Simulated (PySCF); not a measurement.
**Cost of excited-state runs on `Cc1cccc(F)c1-c1c(C)cc([SiH3])cc1F`, C14H14F2Si**

Atom-mapped SMILES (the numbers label the heavy atoms): `[CH3:1][c:2]1[cH:3][cH:4][cH:5][c:6]([F:7])[c:8]1-[c:9]1[c:10]([CH3:11])[cH:12][c:13]([SiH3:14])[cH:15][c:16]1[F:17]`. Each H is labelled by its parent atom.

PySCF with density fitting, on 1 thread of an Arm Neoverse V2, shared host. Command: `OMP_NUM_THREADS=1 python excited_run.py task.json out`

(1) How long does this run take, and how much memory?
- excited states, B3LYP/def2-SVP; Tamm-Dancoff; spin-orbit couplings; 8 states; 5 triplets; quadratic response for 4 states

Results:

(1) 
| run | level | basis functions | wall time | peak memory (GiB) |
| --- | --- | --- | --- | --- |
| excited states | B3LYP/def2-SVP | 312 | 3.4 min | 1.6 |

Times from a shared host are rough.
